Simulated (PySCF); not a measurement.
Computed with M06-2X/def2-TZVP // B3LYP-D3(BJ)/def2-SVP (PySCF 2.14.0). All species are isolated molecules in the gas phase. One relaxed conformer stands for a flexible species; it need not be the lowest. Excitations are Tamm–Dancoff values on a coarser integration grid. The basis has no diffuse functions, so Rydberg states are missing or too high.

Reference species: [B(CH3)3(H2O)] (neutral, multiplicity 1).

```yaml
HOMO–LUMO gap: 9.65 eV
S1 oscillator strength: 0.014
S1 excitation (TDA): 7.00 eV
```

Changed species: [B(CH3)3(CO)] (adduct with CO; the reference has adduct with H2O).

Task: What does the change do to the HOMO–LUMO gap, S1 oscillator strength and S1 excitation (TDA)?

Result: the HOMO–LUMO gap drops by 0.55 eV, to 9.10 eV; the S1 oscillator strength falls by 0.014, to 0.000; the S1 excitation (TDA) falls by 1.25 eV, to 5.75 eV.
